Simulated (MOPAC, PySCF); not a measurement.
C2H7BO, SMILES `CB(C)O` (C–B–O–H torsion 2°), neutral singlet in the gas phase. 

Z-matrix (Å, degrees):
```
B
O 1 1.3637
H 2 0.9607 1 112.93
C 1 1.5691 2 116.86 3 -178.57
H 4 1.0913 1 112.95 2 -12.54
H 4 1.0940 5 109.02 1 125.13
H 4 1.0969 5 107.67 6 114.21
C 1 1.5757 2 121.05 3 1.67
H 8 1.0938 1 111.71 2 -137.20
H 8 1.0943 9 108.14 1 -126.93
H 8 1.0968 9 105.70 10 -114.61
```
Charge 0, spin multiplicity 1.

All levels are single points at this geometry (PBE0-D4/def2-TZVP); Pople sets use spherical d functions. Orbital energies aren't observables, and empty levels follow the basis.

PBE0-D4/def2-TZVP in PySCF gives dipole (D) = 1.42.

Problem. Estimate the dipole (D) from each of these levels: BP86/6-31G* in PySCF; HF/3-21G in PySCF; HF/STO-3G in PySCF; AM1 in MOPAC; PM7 in MOPAC.

Solution. 
```csv
level,dipole (D)
BP86/6-31G* in PySCF,1.41
HF/3-21G in PySCF,1.83
HF/STO-3G in PySCF,1.31
AM1 in MOPAC,1.28
PM7 in MOPAC,1.51
```
